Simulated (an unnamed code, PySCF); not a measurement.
Gas-phase reaction 2 R1 + R2 + 3 R3 → 5 P1 + P2, each structure at its B3LYP-D3(BJ)/def2-TZVP stationary point, reached from a drawn start (curvature not checked).
P1: H2 (SMILES [H][H]), charge 0, multiplicity 1.
R1: H2O (SMILES O), charge 0, multiplicity 1.
R2, HCl (SMILES Cl) (charge 0, multiplicity 1, Z-matrix in Å and degrees):
```
Cl
H 1 1.2820
```
R3: SiH4 (SMILES [SiH4]), charge 0, multiplicity 1.
P2: ClH7O2Si3 (SMILES [SiH3]O[SiH](Cl)O[SiH3]), charge 0, multiplicity 1.

P less R. No zero-point or thermal terms. One arrangement of each flexible species, with no search for the lowest.

Cores are frozen in the correlated methods. CBS(a, b) extrapolates the correlation energy as X⁻³ and adds the Hartree–Fock energy of set b.

Codes used: unnamed code (Gaussian orbitals); PySCF for the D3/D4 terms. All values are computed, each at the level named.

PBE/def2-TZVPP gives -3.718 eV for the reaction energy.

Task: How do the other levels lie against it? Give each less PBE: PBE-D3(BJ)/def2-TZVPP, r2SCAN/def2-TZVPP, PBE0/def2-TZVPP, wB97M-V/def2-TZVPP, B2PLYP/def2-TZVPP, MP2/CBS(cc-pV(T+d)Z, cc-pV(Q+d)Z), MP2/CBS(cc-pV(T+d)Z, cc-pV(Q+d)Z) + ΔCCSD(T)/cc-pV(T+d)Z.

Result: PBE-D3(BJ)/def2-TZVPP -0.197; r2SCAN/def2-TZVPP -0.677; PBE0/def2-TZVPP -0.060; wB97M-V/def2-TZVPP -0.599; B2PLYP/def2-TZVPP -0.503; MP2/CBS(cc-pV(T+d)Z, cc-pV(Q+d)Z) -1.046; MP2/CBS(cc-pV(T+d)Z, cc-pV(Q+d)Z) + ΔCCSD(T)/cc-pV(T+d)Z -0.645 eV. 0 of 7 lie above PBE; the widest gap is to MP2/CBS(cc-pV(T+d)Z, cc-pV(Q+d)Z).

The unnamed code is a first-principles code.
